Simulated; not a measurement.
Values are calculated unless marked as measured or tabulated.
Charge is removed step by step from the 7p1/2 level of Fl, starting from [Rn] 5f14 6d10 7s2 7p(1/2: 2, 3/2: 0). Level of theory: Dirac Kohn-Sham, BLYP, spin-unpolarised, spherical densities, point nucleus (a radial shooting solver on a logarithmic mesh with Libxc functionals).

removed (e),E - E(0) (eV),eigenvalue (eV),E minus straight line (eV)
0,0.000,-4.846,0.000
0.25,1.436,-6.656,-0.710
0.5,3.334,-8.541,-0.958
0.75,5.712,-10.491,-0.726
1,8.585,-12.500,0.000

Removing the whole electron costs 8.585 eV by Delta-SCF, against 4.846 eV from minus the eigenvalue at the starting occupation. Slater's transition state (half an electron removed) gives 8.541 eV. Integrating minus the eigenvalue over the occupation (Janak's theorem) gives 8.585 eV. The mean slope of the eigenvalue, de/dn, is 7.65 eV per electron.

Cost: 5 timed runs behind this took 0.18 to 0.19 s of wall time each (median 0.19 s), on one thread (processor not recorded).
